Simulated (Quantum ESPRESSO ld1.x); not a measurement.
The numbers below are computed, except where a source is named.
Species: the californium ion Cf72+. Configuration: [Ar] 3d8 (the NIST ground configuration). Code: ld1.x of Quantum ESPRESSO 7.5. Model: Dirac Kohn-Sham, PBE, spin-unpolarised, spherical densities, point nucleus; open shells are shared between the two j in proportion to 2j + 1.

Unscreened Slater integrals over Kohn-Sham orbitals (cm^-1). Large and small components are both included. Empty in this configuration: 4p1/2, 4p3/2, 4s1/2.

\begin{tabular}{lr}
integral & value \\ \hline
F0(4p3/2,4p3/2) & 724420 \\
F2(4p3/2,4p3/2) & 369470 \\
F0(4p3/2,4p1/2) & 756910 \\
G2(4p3/2,4p1/2) & 357140 \\
F0(4p3/2,4s1/2) & 748230 \\
G1(4p3/2,4s1/2) & 482760 \\
F0(4p3/2,3d5/2) & 914240 \\
F2(4p3/2,3d5/2) & 275410 \\
G1(4p3/2,3d5/2) & 87042 \\
G3(4p3/2,3d5/2) & 89688 \\
F0(4p3/2,3d3/2) & 922550 \\
F2(4p3/2,3d3/2) & 268490 \\
G1(4p3/2,3d3/2) & 86818 \\
G3(4p3/2,3d3/2) & 87237 \\
F0(4p1/2,4p1/2) & 797420 \\
F0(4p1/2,4s1/2) & 786160 \\
G1(4p1/2,4s1/2) & 511030 \\
F0(4p1/2,3d5/2) & 985820 \\
G3(4p1/2,3d5/2) & 104090 \\
F0(4p1/2,3d3/2) & 995560 \\
G1(4p1/2,3d3/2) & 101840 \\
F0(4s1/2,4s1/2) & 776430 \\
F0(4s1/2,3d5/2) & 962000 \\
G2(4s1/2,3d5/2) & 97922 \\
F0(4s1/2,3d3/2) & 970610 \\
G2(4s1/2,3d3/2) & 95686 \\
F0(3d5/2,3d5/2) & 1600100 \\
F2(3d5/2,3d5/2) & 827210 \\
F4(3d5/2,3d5/2) & 535130 \\
F0(3d5/2,3d3/2) & 1633500 \\
F2(3d5/2,3d3/2) & 836610 \\
G2(3d5/2,3d3/2) & 806590 \\
G4(3d5/2,3d3/2) & 521320 \\
F0(3d3/2,3d3/2) & 1670000 \\
F2(3d3/2,3d3/2) & 849740 \\
\end{tabular}

The calculation behind this needed 1.5 s on one thread (processor not recorded).
